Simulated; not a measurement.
Problem. The mean radii <r> (bohr) of the occupied orbitals of an atom or ion are listed with their occupations. All-electron calculation, Dirac Kohn-Sham, BLYP, spin-unpolarised, spherical densities, point nucleus. Program: a radial shooting solver on a logarithmic mesh with Libxc functionals.

orbital  occ.      <r>
1s1/2       2  0.01503
2s1/2       2  0.06249
2p1/2       2  0.05102
2p3/2       4  0.06045
3s1/2       2   0.1625
3p1/2       2   0.1532
3p3/2       4   0.1703
3d3/2       4   0.1475
3d5/2       6   0.1526
4s1/2       2   0.3564
4p1/2       2   0.3563
4p3/2       4   0.3916
4d3/2       4   0.3924
4d5/2       6   0.4034
4f5/2       6   0.4044
4f7/2       8   0.4102
5s1/2       2   0.7689
5p1/2       2   0.8107
5p3/2       4   0.8946
5d3/2       4    1.052
5d5/2       6    1.085
6s1/2       2    1.778
6p1/2       1    2.015
6p3/2       2    2.232

Name the element and its charge. Open shells, if any, are shared by 2j + 1.

Solution. Z = 86, radon, charge +3: Rn3+ in [Hg] 6p3. The 1s radius gives Z: for a bare nucleus <r> = (2 gamma + 1)/(2Z) with gamma = sqrt(1 - (Z/c)^2), 0.01487 bohr for Z = 86, and screening makes it slightly larger (0.01503 here). The occupations add up to 83, and the charge is Z minus that.

Run time: the calculation behind this took 0.17 s of wall time on one thread (processor not recorded).
